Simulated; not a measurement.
Fm XC, 11 electrons, occupied as [Ne] 3s1 (the NIST ground configuration). Calculated with a radial shooting solver on a logarithmic mesh with Libxc functionals: scalar-relativistic Kohn-Sham, LDA (Slater exchange, VWN5 correlation), spin-polarised, spherical densities, finite nucleus; open shells are filled with parallel spins first (spin-orbit coupling, left out, can overturn this in heavy ions); Fermi nuclear charge, rms radius 5.89 fm (estimated from 0.836 A^(1/3) + 0.57 fm).

Unscreened Slater integrals over Kohn-Sham orbitals (cm^-1). They are taken over the spin-up orbitals.

integral,value
"F0(3s,3s)",1625800
"F0(3s,2p)",2113600
"G1(3s,2p)",232560
"F0(3s,2s)",2098700
"G0(3s,2s)",190200
"F0(3s,1s)",2512400
"G0(3s,1s)",150390
"F0(2p,2p)",4227600
"F2(2p,2p)",1980200
"F0(2p,2s)",4078000
"G1(2p,2s)",2393200
"F0(2p,1s)",5814700
"G1(2p,1s)",1076400
"F0(2s,2s)",4003100
"F0(2s,1s)",5771000
"G0(2s,1s)",646530
"F0(1s,1s)",1.7699e+07

The calculation behind this took 0.08 s of wall time on one thread (processor not recorded).
